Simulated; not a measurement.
All-electron atom: Rn4+ in [Hg] 6p2. All-electron calculation, Dirac Kohn-Sham, PBE, spin-unpolarised, spherical densities, point nucleus; open shells fill j = l - 1/2 first. Program: a radial shooting solver on a logarithmic mesh with Libxc functionals.

Radial electron density D(r) = 4 pi r^2 rho(r):

r (bohr)  D(r) (e/bohr)
0.002306          47.72
0.002684          56.62
0.003125          66.47
0.003667          77.65
0.004269          88.69
0.00497           99.65
0.005786          109.9
0.006736          118.6
0.007841          125.1
0.009129          128.5
0.01063           128.7
0.01247           125.7
0.01452           120.8
0.0169            116.0
0.01968           113.6
0.02291           116.0
0.02667           124.2
0.03104           137.2
0.03614           151.4
0.04241           161.9
0.04937           162.7
0.05748           153.9
0.06692           140.5
0.0779            131.2
0.09069           133.2
0.1056            144.9
0.1229            155.3
0.1442            150.8
0.1679            129.3
0.1955            103.9
0.2276            91.68
0.2649            97.16
0.3084            107.1
0.359             104.3
0.418             85.10
0.4905            58.94
0.571             41.30
0.6648            33.49
0.7739            30.16
0.9009            25.98
1.049             19.98
1.221             13.94
1.421             9.308
1.668             6.004
1.942             3.792
2.261             2.143
2.632             1.016
3.064            0.3863
3.567            0.1124
4.152           0.02374
4.834          0.003449
5.673         0.0002854

D(r) has 4 maxima, at r = 0.00997, 0.0463, 0.129, 0.326 bohr, and minima at 0.0198, 0.0824, 0.231 bohr, inside which lie 2.04, 11.02, 30.04 electrons.

Timing: the calculation behind this took 0.2 s of wall time on one thread of Arm Neoverse V2. The host was shared with other jobs.
